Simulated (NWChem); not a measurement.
```
                          SMILES     formula       geometry optimised at
-  -----------------------------  ----------  --------------------------
A              CC(C)O[Si](O)(O)O   C3H10O4Si  B3LYP/6-31G* (spherical d)
B   [N]([W](=[NH])([F])=[S])(C)C   C2H7FN2SW               PBE0/def2-SVP
C   F[Si@H]1C[SiH2][C@@H]1[SiH3]    C2H9FSi3               PBE0/def2-SVP
D  [SH][Mo]([O][SiH3])(=[O])=[S]  MoSiH4S2O2               PBE0/def2-SVP
```

Question: Rank by dipole moment, lowest first, as NWChem gives it at PBE/def2-SVP; def2 core potentials past Kr. Flexible species stand in one conformer each, which need not be the lowest.

Answer: A (0.41 D), C (1.23 D), D (2.88 D), B (4.08 D)
